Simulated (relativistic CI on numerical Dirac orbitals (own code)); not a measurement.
# Level scheme of Lr⁶⁷⁺

Calculated at this level of theory: Dirac-Coulomb-Breit CI, separate exchange-only KLI orbitals for each configuration, QED by a radiative potential, unscaled Slater integrals (own radial code, finite nucleus).

CI space (outside the closed core [Ar] 3d10): 4s2 4p6, 4s2 4p5 4d, 4s2 4p5 4f, 4s 4p6 4d, 4s 4p6 4f, 4s2 4p5 5s, 4p6 4d 4f, 4p6 4d2, 4p5 4d3, 4p5 4d2 4f, 4p5 4d2 5s, 4p6 4f2, 4p5 4d 4f2, 4p5 4f3, 4p5 4f2 5s. Double excitations out of closed p, d and f shells are left out; levels of such configurations are missing from the list, as are those of other unlisted configurations, and high levels can miss mixing partners.

```csv
No.,Configuration,Term,J,E (10³ cm⁻¹),%,Next component (%),Landé g
1,4s2 4p6,1S,0,0.0,100,,
2,4s2 4p5 4d,3P°,0,2062.4,100,,
3,4s2 4p5 4d,3P°,1,2141.7,63,34 3D°,1.131
4,4s2 4p5 4d,3F°,3,2159.8,55,38 1F°,1.057
5,4s2 4p5 4d,3D°,2,2180.1,53,19 3F°,1.060
6,4s2 4p5 4d,3F°,4,2989.8,100,,1.239
7,4s2 4p5 4d,1D°,2,3023.3,47,42 3P°,1.199
8,4s2 4p5 4d,3D°,3,3091.5,70,28 1F°,1.225
9,4s2 4p5 4d,1P°,1,3321.4,58,23 3P°,1.008
10,4s2 4p5 4f,3D,1,5487.8,100,,0.490
11,4s2 4p5 4f,3G,4,5560.1,55,42 1G,1.026
12,4s2 4p5 4f,3D,2,5565.4,57,41 3F,0.946
13,4s2 4p5 4f,3F,3,5604.6,51,23 3G,0.991
14,4s2 4p5 4f,3G,5,5804.2,100,,1.190
15,4s2 4p5 4f,1F,3,5845.6,45,41 3D,1.130
16,4s2 4p5 4f,3F,4,5892.9,71,25 1G,1.169
17,4s2 4p5 4f,1D,2,5899.0,63,22 3D,0.981
18,4s2 4p5 4d,3F°,2,6711.8,74,21 1D°,0.755
19,4s2 4p5 4d,3D°,1,6958.8,46,40 1P°,0.829
20,4s2 4p5 4d,3P°,2,7600.4,47,37 3D°,1.274
21,4s2 4p5 4d,3F°,3,7633.3,43,34 1F°,1.100
22,4s 4p6 4d,3D,1,8426.0,100,,0.489
23,4s 4p6 4d,3D,2,8470.8,67,32 1D,1.098
24,4s 4p6 4d,3D,3,9282.6,98,1 4s2 4p5 4f 3F,1.319
25,4s 4p6 4d,1D,2,9391.3,68,32 3D,1.043
26,4s2 4p5 4f,3G,3,10130.4,73,19 1F,0.815
27,4s2 4p5 4f,3F,2,10220.6,44,34 1D,0.879
28,4s2 4p5 4f,3D,3,10423.6,53,30 3F,1.193
29,4s2 4p5 4f,3G,4,10429.1,41,34 1G,1.074
30,4s 4p6 4f,3F°,2,11834.0,100,,0.657
31,4s 4p6 4f,3F°,3,11858.7,69,31 1F°,1.046
32,4s 4p6 4f,3F°,4,12104.7,100,,1.240
33,4s 4p6 4f,1F°,3,12155.3,69,31 3F°,1.017
34,4s2 4p5 5s,3P°,2,13062.1,100,,1.490
35,4s2 4p5 5s,1P°,1,13089.9,66,34 3P°,1.156
36,4p6 4d2,3F,2,16912.9,70,26 1D,0.774
37,4p6 4d2,3P,0,17036.3,65,35 1S,
38,4s2 4p5 5s,3P°,0,17670.2,100,,
39,4s2 4p5 5s,3P°,1,17682.9,66,34 1P°,1.319
40,4p6 4d2,3F,3,17772.6,100,,1.072
41,4p6 4d2,3P,2,17826.5,50,26 1D,1.163
42,4p6 4d2,1G,4,17847.1,76,24 3F,1.049
43,4p6 4d2,3P,1,17848.0,100,,1.491
44,4p6 4d2,3F,4,18675.2,76,24 1G,1.180
45,4p6 4d2,1D,2,18721.7,48,46 3P,1.196
```

Energies count from the lowest computed level; ° marks odd parity.

The mean weight of the leading LS term, summed over parents, in these 45 levels is 71 %, and that of the leading jj configuration (from the same eigenvectors) 99 %, so jj coupling describes them better and the LS labels are nominal.

At this charge energies of transitions that change n are usually good to better than 1 %, and those within a shell (Δn = 0) to a few per cent.

LS names give the leading component of a level, which can be under half, so a name can repeat, a term be missing and a line seem to break the LS rules.

Time and hardware: the calculation behind this took 1 s on one thread of Intel Xeon 6975P-C (Granite Rapids). The host was shared with other jobs, which can slow a run.
